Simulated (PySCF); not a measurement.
# `C[C@@H]1CO[C@H](C)C1=O`, C6H10O2

Geometry (Å), atoms numbered from 1 in this order:
```xyz
18

C    -2.0705    0.4985    0.6406
C    -1.1118    0.0924   -0.4705
C    -0.5225   -1.3164   -0.3509
O     0.7634   -1.2616   -0.9407
C     1.3179    0.0145   -0.6914
C     2.1990    0.0531    0.5636
C     0.1370    0.9577   -0.5119
O     0.1927    2.1501   -0.3986
H    -2.3242    1.5503    0.5343
H    -1.6090    0.3527    1.6151
H    -2.9815   -0.0932    0.5940
H    -1.6065    0.2116   -1.4413
H    -1.0905   -2.0765   -0.8880
H    -0.4494   -1.6095    0.7071
H     1.9160    0.2941   -1.5654
H     3.0329   -0.6333    0.4459
H     1.6242   -0.2407    1.4389
H     2.5740    1.0624    0.7077
```

Computed with TDDFT LC-wPBE/def2-SVPD circular dichroism and optical rotation, one conformer, gas phase in PySCF. Geometry: GFN2-xTB.

Stereocentres: C2 R, C5 R.

Problem. What is the specific rotation at 633, 589.3, 546, 436, 405, 365, 355 nm?

Solution. [α] in deg dm⁻¹ (g/mL)⁻¹:
```
λ (nm)  origin-invariant length gauge  modified velocity gauge  length gauge (centre of mass)  isotropic polarisability (au)
   633                          +27.1                    +18.6                          +27.2                           73.5
 589.3                          +30.8                    +21.0                          +30.9                           73.7
   546                          +35.0                    +23.6                          +35.2                           73.9
   436                          +45.8                    +28.0                          +46.1                           74.9
   405                          +44.7                    +24.6                          +45.2                           75.4
   365                          +24.9                     +2.5                          +25.5                           76.2
   355                          +10.8                    -11.6                          +11.3                           76.4
```

Where the gauges differ in sign the basis doesn't settle the rotation.

Problem. And for the mirror image at 589.3 nm?

Solution. -30.8 deg dm⁻¹ (g/mL)⁻¹ (origin-invariant length gauge): the same size and the opposite sign.

Problem. What is the molar rotation [Φ] = [α]·M/100 of the geometry above at 589.3 nm?

Solution. With M = 114.14 g/mol, +35.1 deg cm² dmol⁻¹ (origin-invariant length gauge).

The first excitation lies at 4.27 eV (291 nm) with R = -1.1 × 10⁻⁴⁰ esu² cm² (velocity form).

Timing: the PySCF run behind this (18 atoms in its input) took 51 s (wall time) on one thread of AMD EPYC 9R45, with a peak memory of 1 GiB. The host was shared, so the time is rough.
